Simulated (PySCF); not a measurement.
Vertical excitation energies

Compound: Ga(SbMe3)F3, C3H9F3GaSb.
SMILES: `[CH3][Sb]([CH3])([CH3])->[Ga]([F])([F])[F]`

The calculation used TDDFT PBE0/def2-SVPD, vertical, gas phase, core orbitals frozen in the response, def2 core potentials past Kr (PySCF 2.14.0, density-fitted response routines). Geometry: PBE0-D3(BJ)/def2-SVP; no solvent, vibrations or thermal averaging. Spin–orbit coupling is left out.

Q: List the vertical singlet excitations with oscillator strengths and describe the spectrum.

A: 

| state | λ (nm) | E (eV) | f | main configurations (H = HOMO, L = LUMO) |
| --- | --- | --- | --- | --- |
| S1 | 186.0 | 6.66 | 0.083 | H→L (81%), H→L+1 (14%) |
| S2 | 185.8 | 6.67 | 0.084 | H→L+1 (81%), H→L (13%) |
| S3 | 176.5 | 7.03 | 0.450 | H→L+2 (94%) |
| S4 | 172.1 | 7.21 | 0.033 | H→L+3 (98%) |
| S5 | 159.2 | 7.79 | 0.0001 | H-2/H-1→L (≥50%), H-2/H-1→L+1 (≥29%) |
| S6 | 153.9 | 8.05 | 0.055 | H-2/H-1→L (≥42%), H-2/H-1→L+1 (≥35%) |
| S7 | 153.5 | 8.08 | 0.086 | H-2/H-1→L+1 (≥41%), H-2/H-1→L (≥28%), H-2/H-1→L+2 (≥13%) |
| S8 | 151.8 | 8.17 | 0.117 | H→L+4 (46%), H-2/H-1→L+1 (≥19%), H-2/H-1→L (≥13%) |
| S9 | 151.2 | 8.20 | 0.0001 | H-3→L+2 (77%), H-3→L (9%) |
| S10 | 149.2 | 8.31 | 0.031 | H-2/H-1→L+2 (≥22%), H→L+4 (19%), H-4→L+2 (17%) |
| S11 | 148.7 | 8.34 | 0.023 | H-5→L+2 (28%), H-2/H-1→L+2 (≥23%), H-6→L+2 (9%) |
| S12 | 148.7 | 8.34 | 0.052 | H→L+4 (23%), H-2/H-1→L+2 (≥12%), H-2/H-1→L (≥10%) |
| S13 | 147.1 | 8.43 | 0.029 | H-6→L+2 (29%), H-3→L (11%), H-3→L+1 (10%) |
| S14 | 146.7 | 8.45 | 0.023 | H-7→L+2 (26%), H-3→L+1 (22%), H-3→L (18%) |

Triplets, Tamm–Dancoff:

| state | E (eV) | λ (nm) | main configurations (H = HOMO, L = LUMO) |
| --- | --- | --- | --- |
| T1 | 5.78 | 214.3 | H→L (94%) |
| T2 | 5.80 | 213.8 | H→L+1 (94%) |
| T3 | 6.09 | 203.7 | H→L+2 (92%) |
| T4 | 6.94 | 178.6 | H→L+3 (36%), H-2/H-1→L (≥16%), H-2/H-1→L+1 (≥14%) |

The lowest singlet comes at 186 nm (643 kJ/mol) in the vacuum ultraviolet; it is of moderate strength; its leading configuration is HOMO→LUMO (81%). The most intense listed level is S3 at 7.03 eV (176 nm, f = 0.450), 0.36 eV above S1. S11/S12 lie within about 0.01 eV of each other. Löwdin shares by element: HOMO antimony 34%, fluorine 16% or more, gallium 14% (atoms not listed hold the other 36%); LUMO (one of a set within 0.03 eV) antimony 34%, carbon 23% or more, gallium 12% (atoms not listed hold the other 31%). Orbital energies (eV): HOMO-3 -10.21, HOMO-2 -9.81, HOMO-1 -9.80, HOMO -8.34, LUMO -0.63, LUMO+1 -0.62, LUMO+2 -0.43. Of the 14 states listed, 12 reach f = 0.01 and 2 stay under 0.0005. The listed states span 1.79 eV, and the widest gap between neighbours is 0.58 eV (S4 to S5). Orbitals of the list HOMO-3 to LUMO+2 that lie within 0.01 eV of each other are written together with a slash and their weights summed (≥ marks a lower bound); for degenerate orbitals outside that list single weights are arbitrary. Only the lowest 15 singlets were computed, as vertical energies without vibronic structure. The highest level found (8.49 eV, f 0.099 so far) is left out, since the window may have cut off a degenerate partner.

Timing: the TDDFT PBE0/def2-SVPD run behind this (17 atoms in its input) took 1.9 min (wall time) on one thread of Arm Neoverse V2, with a peak memory of 1.4 GiB. The host was shared with other jobs, which can slow a run.
